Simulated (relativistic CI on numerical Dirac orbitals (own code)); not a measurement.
# Radial parameters of Th¹⁰⁺

These numbers are calculated, not measured: Dirac-Coulomb-Breit CI, KLI orbitals optimised for each configuration, QED by a radiative potential, unscaled Slater integrals (own radial code, finite nucleus).

Slater integrals F^k, G^k are unscaled and averaged over j, outside the closed core [Xe] 4f14; ζ comes from projecting the Hamiltonian with its Breit term on Σ l·s of the shell.

- 5d10.6s.6p: G^1(6s,6p) = 83855, ζ(6p) = 61035 cm⁻¹; <r>(6s) = 1.411, <r^2>(6s) = 2.207, <r>(6p) = 1.6, <r^2>(6p) = 2.841 (bohr units).
- 5d10.6s.6d: G^2(6s,6d) = 38039, ζ(6d) = 5611.2 cm⁻¹; <r>(6s) = 1.407, <r^2>(6s) = 2.196, <r>(6d) = 1.931, <r^2>(6d) = 4.146 (bohr units).
- 5d10.6s.5f: G^3(6s,5f) = 48012, ζ(5f) = 1533.3 cm⁻¹; <r>(6s) = 1.415, <r^2>(6s) = 2.218, <r>(5f) = 1.229, <r^2>(5f) = 1.73 (bohr units).

In this model ζ of a weakly bound d, f or g electron outside closed shells comes out too small, for d by up to a factor of two or three and at times with the wrong sign; that of an outer p electron is too small as well.

Averages of the first 10 configurations, taken without configuration mixing, which lowers the lowest level and can move excited configurations by several eV; other configurations of the list can lie among them:

```csv
Configuration,Parity,States,Average energy above the lowest level (eV)
5d10.6s2,even,1,0.7
5d10.6s.6p,odd,12,26.2
5d10.6s.6d,even,20,59.9
5d10.6s.5f,odd,28,38.3
5d10.6s.6f,odd,28,91.3
5d9.6s2.5f,odd,140,97.6
5d10.6p.6d,odd,60,87.4
5d10.6s.6g,even,36,117.3
5d10.6s.7s,even,4,72.8
5d10.5f.6d,odd,140,97.6
```

Timing: the calculation behind this needed 1.8 s of wall time on one thread of Intel Xeon 6975P-C (Granite Rapids). The host was shared, so the time is rough.
